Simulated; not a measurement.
Harmonic frequencies (cm⁻¹) at PBE0-D4/def2-TZVP from the program: 58, 68, 113, 118, 131, 306, 329, 398, 533, 577, 657, 688, 741, 807, 840, 879, 925, 934, 950, 953, 993, 1042, 1198, 1202, 1318, 1334, 1421, 1439, 1444, 1462, 1468, 2217, 2219, 2221, 3015, 3021, 3047, 3084, 3087, 3109, 3125, 3126.

Each molecule was computed in one conformer, which needn't be the lowest.

Problem. Which molecule is it?
A. `F[CH2][GeH]1[CH2][O]1`
B. `N=CCS`
C. `CB(C)C[SiH3]`
D. `CC1(O)C=N1`

Solution. C.

Wall-clock times of runs on species here: PBE0-D4/def2-TZVP vibrational analysis (4 runs), 2 to 4.9 min each. They ran on 2 to 4 threads of Arm Neoverse V1 or Arm Neoverse V2. Shared hosts; development build.
